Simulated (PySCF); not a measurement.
Isomers of [C6H12N]+.

All values: PBE0/pcSseg-1 (PySCF) at GFN2-xTB geometries, gas phase, one conformer each.

(1) Rank by HOMO energy, lowest first.
A. `[CH2:1]1[CH2:2][C@H:3]([CH:4]2[CH2:5][CH2:6]2)[NH2+:7]1` (charge +1) with C2–C3–C4–C5 103°
B. `[CH2:1]=[CH:2][CH2:3][NH+:4]1[CH2:5][CH2:6][CH2:7]1` (charge +1) with C1–C2–C3–N4 123°, C2–C3–N4–C5 73°, C3–N4–C5–C6 134°, N4–C5–C6–C7 -11°, C5–C6–C7–N4 11°, C3–N4–C7–C6 -134°
C. `[CH3:1][CH2:2][CH2:3][CH2:4][C:5]#[N+:6][CH3:7]` (charge +1) with C1–C2–C3–C4 64°, C2–C3–C4–C5 179°
D. `C#CC[N+](C)(C)C`

(2) Rank by the lowest Hirshfeld charge on any atom, lowest value first.
A. `C#CC[N+](C)(C)C`
B. `[CH3:1][CH2:2][CH2:3][CH2:4][C:5]#[N+:6][CH3:7]` (charge +1) with C1–C2–C3–C4 64°, C2–C3–C4–C5 179°
C. `[CH2:1]=[CH:2][CH2:3][N+:4](=[CH2:5])[CH2:6][CH3:7]` (charge +1) with C1–C2–C3–N4 -129°, C2–C3–N4–C5 -101°, C3–N4–C6–C7 -173°
D. `[CH2:1]=[N+:2]([CH3:3])[CH2:4][CH:5]1[CH2:6][CH2:7]1` (charge +1) with C1–N2–C4–C5 5°, N2–C4–C5–C6 -80°
E. `[CH2:1]=[CH:2][CH2:3][NH+:4]1[CH2:5][CH2:6][CH2:7]1` (charge +1) with C1–C2–C3–N4 123°, C2–C3–N4–C5 73°, C3–N4–C5–C6 134°, N4–C5–C6–C7 -11°, C5–C6–C7–N4 11°, C3–N4–C7–C6 -134°

(3) Rank by the lowest IAO charge on any atom, highest value first.
A. `[CH3:1][CH2:2][CH2:3][CH2:4][C:5]#[N+:6][CH3:7]` (charge +1) with C1–C2–C3–C4 64°, C2–C3–C4–C5 179°
B. `[CH2:1]=[N+:2]([CH3:3])[CH2:4][CH:5]1[CH2:6][CH2:7]1` (charge +1) with C1–N2–C4–C5 5°, N2–C4–C5–C6 -80°
C. `[CH2:1]=[CH:2][CH2:3][NH+:4]1[CH2:5][CH2:6][CH2:7]1` (charge +1) with C1–C2–C3–N4 123°, C2–C3–N4–C5 73°, C3–N4–C5–C6 134°, N4–C5–C6–C7 -11°, C5–C6–C7–N4 11°, C3–N4–C7–C6 -134°
D. `[CH2:1]1[CH2:2][C@H:3]([CH:4]2[CH2:5][CH2:6]2)[NH2+:7]1` (charge +1) with C2–C3–C4–C5 103°

Answers

(1) C (-13.11 eV), A (-12.60 eV), D (-12.34 eV), B (-12.11 eV).

(2) B (-0.108 e), C (-0.098 e), D (-0.077 e), E (-0.047 e), A (-0.037 e).

(3) C (-0.276 e), D (-0.292 e), B (-0.328 e), A (-0.426 e).

All values together:

```csv
SMILES,HOMO (eV),LUMO (eV),lowest IAO charge (e),highest IAO charge (e),lowest Hirshfeld charge (e),highest Hirshfeld charge (e)
CCCCC#[N+]C,-13.11,-5.65,-0.426 (C),+0.364 (C),-0.108 (C),+0.265 (C)
C1C[C@H](C2CC2)[NH2+]1,-12.60,-4.21,-0.292 (C),+0.324 (H),-0.074 (C),+0.199 (H)
C=CC[NH+]1CCC1,-12.11,-4.36,-0.276 (C),+0.315 (H),-0.047 (C),+0.179 (H)
C=[N+](C)CC1CC1,-12.64,-6.89,-0.328 (C),+0.216 (H),-0.077 (C),+0.134 (C)
C=CC[N+](=C)CC,-12.08,-6.91,-0.439 (C),+0.210 (H),-0.098 (C),+0.132 (C)
C#CC[N+](C)(C)C,-12.34,-4.12,-0.325 (C),+0.233 (H),-0.037 (C),+0.126 (H)
C=C[C@H]1CCC[NH2+]1,-12.12,-4.21,-0.306 (C),+0.327 (H),-0.076 (C),+0.198 (H)
```

Conformers: `[CH3:1][CH2:2][CH2:3][CH2:4][C:5]#[N+:6][CH3:7]` (charge +1) with C1–C2–C3–C4 64°, C2–C3–C4–C5 179°; `[CH2:1]1[CH2:2][C@H:3]([CH:4]2[CH2:5][CH2:6]2)[NH2+:7]1` (charge +1) with C2–C3–C4–C5 103°; `[CH2:1]=[CH:2][CH2:3][NH+:4]1[CH2:5][CH2:6][CH2:7]1` (charge +1) with C1–C2–C3–N4 123°, C2–C3–N4–C5 73°, C3–N4–C5–C6 134°, N4–C5–C6–C7 -11°, C5–C6–C7–N4 11°, C3–N4–C7–C6 -134°; `[CH2:1]=[N+:2]([CH3:3])[CH2:4][CH:5]1[CH2:6][CH2:7]1` (charge +1) with C1–N2–C4–C5 5°, N2–C4–C5–C6 -80°; `[CH2:1]=[CH:2][CH2:3][N+:4](=[CH2:5])[CH2:6][CH3:7]` (charge +1) with C1–C2–C3–N4 -129°, C2–C3–N4–C5 -101°, C3–N4–C6–C7 -173°; `[CH2:1]=[CH:2][C@H:3]1[CH2:4][CH2:5][CH2:6][NH2+:7]1` (charge +1) with C1–C2–C3–C4 -120°, C2–C3–C4–C5 133°, C3–C4–C5–C6 16°, C4–C5–C6–N7 -36°, C5–C6–N7–C3 44°.

Timing: 7 timed runs behind this (PBE0/pcSseg-1 NMR shielding; inputs of 19 atoms) took 22 to 72 s of wall time each (median 25 s), on one thread of Arm Neoverse V2 or Intel Xeon Platinum 8488C (where recorded). Some hosts were shared, so the times are rough.
